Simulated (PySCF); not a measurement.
**From a computed spectrum to the compound**

A species of 5 atoms with charge 0 has these harmonic modes (PBE0, small Gaussian bases with core potentials, PySCF 2.14.0):

| cm⁻¹ | km/mol | symmetry |
| --- | --- | --- |
| 65 | 6.2 | a1 |
| 157 | 0.7 | b1 |
| 166 | 0.0 | a2 |
| 191 | 0.3 | b2 |
| 285 | 2.5 | a1 |
| 352 | 85.8 | b2 |
| 372 | 71.2 | a1 |
| 2300 | 57.4 | b2 |
| 2302 | 43.8 | a1 |

Which species is it, and in which structure?

Pb(CN)2 (singlet):
```xyz
5

Pb    0.0000    0.0000   -0.3939
C     1.6364    0.0000    1.1956
N     2.5625    0.0000    1.9005
C    -1.6364    0.0000    1.1956
N    -2.5625    0.0000    1.9005
```
Ideal gas at 298.15 K and 1 bar: S = 354.4 J/(mol K), Cp = 85.2 J/(mol K), H − H(0 K) = 19.8 kJ/mol (rigid rotor, harmonic modes, spin degeneracy alone). 
 Other answers can fit too; this one was computed.

Cost: the PySCF run behind this (5 atoms in its input) took 22 s (wall time) on 2 threads of Arm Neoverse V1. The host was shared, so the time is rough.
